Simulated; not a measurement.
Tb2+, configuration [Kr] 4d10 4f9 5s1.5 5p6 5d0.5 (fractional occupations, a model configuration). All-electron calculation, scalar-relativistic Kohn-Sham, SCAN, spin-polarised, spherical densities, finite nucleus; open shells are filled with parallel spins first (spin-orbit coupling, left out, can overturn this in heavy ions); meta-GGA in the generalised Kohn-Sham scheme; Fermi nuclear charge, rms radius 5.06 fm. Program: a radial shooting solver on a logarithmic mesh with Libxc functionals.

Unscreened Slater integrals over Kohn-Sham orbitals (hartree). They are taken over the spin-up orbitals.

F0(5d,5d): 0.38538
F2(5d,5d): 0.19947
F4(5d,5d): 0.13087
F0(5d,4f): 0.49364
F2(5d,4f): 0.12253
F4(5d,4f): 0.060295
G1(5d,4f): 0.064311
G3(5d,4f): 0.049329
G5(5d,4f): 0.036899
F0(5d,5p): 0.45304
F2(5d,5p): 0.21259
G1(5d,5p): 0.24502
G3(5d,5p): 0.15036
F0(5d,5s): 0.47001
G2(5d,5s): 0.14915
F0(4f,4f): 1.0865
F2(4f,4f): 0.50461
F4(4f,4f): 0.31432
F6(4f,4f): 0.22549
F0(4f,5p): 0.69850
F2(4f,5p): 0.24417
G2(4f,5p): 0.13401
G4(4f,5p): 0.10178
F0(4f,5s): 0.78857
G3(4f,5s): 0.15542
F0(5p,5p): 0.58557
F2(5p,5p): 0.31473
F0(5p,5s): 0.62876
G1(5p,5s): 0.41856
F0(5s,5s): 0.68598

Derived for the open shells (J is the average intra-shell exchange parameter used in DFT+U). 4f: F4/F2 = 0.623, F6/F2 = 0.447, J = (286 F2 + 195 F4 + 250 F6)/6435 = 0.04071 hartree. 5d: Racah B = F2/49 - 5 F4/441 = 0.002587 hartree, C = 35 F4/441 = 0.01039 hartree, C/B = 4.01, F4/F2 = 0.656, J = (F2 + F4)/14 = 0.02360 hartree.

The calculation behind this took 0.25 s (wall time) on one thread of Intel Xeon Platinum 8375C. The host was shared with other jobs.
